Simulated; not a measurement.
All-electron atom: neutral neptunium in [Rn] 5f4 6d0.75 7s2 6f0.25 (fractional occupations, a model configuration). Method: Dirac Kohn-Sham, exchange-only LDA, spin-unpolarised, spherical densities, point nucleus; open shells fill j = l - 1/2 first; computed with a radial shooting solver on a logarithmic mesh with Libxc functionals.

X-ray form factor f0, the Fourier transform of the density (f0(0) = 93):

sin(theta)/lambda (1/angstrom),f0 (electrons)
0.05,91.069
0.1,87.142
0.15,82.573
0.2,78.004
0.25,73.591
0.3,69.431
0.4,62.090
0.5,55.982
0.6,50.797
0.8,42.384
1,35.948
1.25,29.735
1.5,24.807
2,18.036

The run behind this took 0.3 s on one thread of Arm Neoverse V2. The host was shared with other jobs, which can slow a run.
